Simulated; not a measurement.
Relaxation path of H6O3Si2 (intended: SMILES O[Si](O)(O)[SiH3]) (flat 2D drawing with 0.05 A of noise). Method: PBE/def2-TZVP, restricted.

```xyz
11

O      0.5508    -1.7661    -0.0277
Si    -0.2716    -0.2091    -0.0272
O     -0.9922     1.5481     0.0219
O     -1.8913    -0.8830    -0.0126
Si     1.4860     0.5128    -0.0203
H     -0.0808    -2.7037    -0.0421
H     -1.9064     1.6132    -0.0212
H     -2.7158    -0.3211     0.0371
H      0.9135     1.8915     0.0810
H      2.0664    -0.7703    -0.0247
H      2.8413     1.0877     0.0359
```
Charge 0, spin multiplicity 1.

Energy above the end point at the optimiser's evaluations (trial steps that it rejected included):

| evaluation | kcal/mol |
|---|---|
| 1 | 215.33 |
| 3 | 100.36 |
| 5 | 63.88 |
| 7 | 47.81 |
| 9 | 33.73 |
| 11 | 19.25 |
| 13 | 8.43 |
| 15 | 3.62 |
| 17 | 1.56 |
| 19 | 1.34 |
| 21 | 1.04 |
| 23 | 0.65 |
| 25 | 0.28 |
| 27 | 0.41 |
| 29 | 0.15 |
| 31 | 0.06 |
| 33 | 0.01 |
| 35 | 0.00 |
| 37 | 0.00 |
| 39 | 0.00 |

Distances along the way (Å):

```json
[
 {"evaluation": "1", "Si2–Si5": "1.90", "Si2–O3": "1.90", "O1–H6": "1.13"},
 {"evaluation": "8", "Si2–Si5": "2.40", "Si2–O3": "1.71", "O1–H6": "0.98"},
 {"evaluation": "16", "Si2–Si5": "2.36", "Si2–O3": "1.66", "O1–H6": "0.97"},
 {"evaluation": "23", "Si2–Si5": "2.36", "Si2–O3": "1.65", "O1–H6": "0.97"},
 {"evaluation": "31", "Si2–Si5": "2.35", "Si2–O3": "1.65", "O1–H6": "0.97"},
 {"evaluation": "39", "Si2–Si5": "2.35", "Si2–O3": "1.65", "O1–H6": "0.97"}
]
```

Outcome: the intended bonds are there; minimum (C1).
